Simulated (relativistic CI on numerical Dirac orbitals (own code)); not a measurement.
# What each ingredient does to the levels of Fm XXV

Base calculation: Dirac-Coulomb-Breit CI, orbitals from a KLI potential per configuration, model QED (radiative potential, 1s self-energy scaled to tabulated hydrogen-like ionisation energies), unscaled Slater integrals.

Configurations in the expansion (outside the closed core [Kr] 4d10): 4f14.5s2.5p6.5d8, 4f14.5s2.5p6.5d7.5f, 4f14.5s2.5p5.5d9, 4f14.5s2.5p6.5d7.6s, 4f14.5s2.5p6.5d7.5g, 4f14.5s.5p6.5d9, 4f14.5s2.5p5.5d8.5f, 4f14.5s2.5p6.5d7.6p, 4f14.5s2.5p6.5d6.5f.6s, 4f14.5s2.5p6.5d6.6s.6p, 4f14.5s2.5p5.5d8.5g, 4f14.5s.5p6.5d8.5f, 4f14.5s2.5p6.5d7.6d, 4f14.5s2.5p5.5d8.6s, 4f14.5s2.5p6.5d7.6f, 4f14.5s2.5p6.5d7.7p, 4f14.5s2.5p5.5d8.6d, 4f13.5s2.5p6.5d9, 4f14.5p6.5d9.5f, 4f14.5s2.5p6.5d6.6s2, 4f14.5s2.5p6.5d5.5f.6s2, 4f14.5s2.5p6.5d5.5g.6s2, 4f14.5s2.5p5.5d6.5f.6s2, 4f14.5p6.5d10, 4f14.5p5.5d10.5f, 4f14.5p6.5d9.6s, 4f14.5p5.5d10.6s, 4f14.5p5.5d9.5f.6s. Double excitations out of closed p, d and f shells are left out; levels of such configurations are missing from the list, as are those of other unlisted configurations, and high levels can miss mixing partners. These lack a partner that the ground configuration has and come out too high: 4f14.5s2.5p5.5d8.5g, 4f14.5s2.5p5.5d8.6d.

The lowest level and the first level of each name with at least 55 % of one term (blank where a level has no safe partner in the second run):

```csv
Level,Base (cm⁻¹),Shift (cm⁻¹)
4f14.5s2.5p6.5d8 3F_4,0,0
4f14.5s2.5p6.5d8 3F_3,135443,-50
4f14.5s2.5p6.5d8 3P_1,163210,-63
4f14.5s2.5p6.5d8 1G_4,166894,-59
4f14.5s2.5p6.5d8 3F_2,287035,-105
4f14.5s2.5p5.5d9 3F°_4,1149242,-1319
4f14.5s2.5p6.5d7.6s 5F_5,1204514,-1720
4f14.5s2.5p6.5d7.5f 5I°_8,1224096,-1393
4f14.5s2.5p5.5d9 3P°_0,1301954,-1316
```

At this charge energies of transitions that change n are usually good to better than 1 %, and those within a shell (Δn = 0) to a few per cent. Terms inside the open d or f shell come out 10 to 20 % too wide with unscaled integrals.

Question: One thing was changed in a second run, which moved the levels as shown. Which?
A. one mean potential for all configurations
B. configuration mixing switched off
C. QED terms removed
D. Breit term removed

Answer: A. One mean potential for all configurations. One potential for all configurations removes the relaxation of the orbitals, which moves whole configurations and changes the integrals a little.

LS names give the leading component of a level, which can be under half, so a name can repeat, a term be missing and a line seem to break the LS rules.

Time and hardware: of two timed runs behind this, the shorter took 6.9 s of wall time and the longer 8.9 s, on one thread of AMD EPYC 7B13 (Zen 3). The hosts were shared with other jobs, which can slow a run.
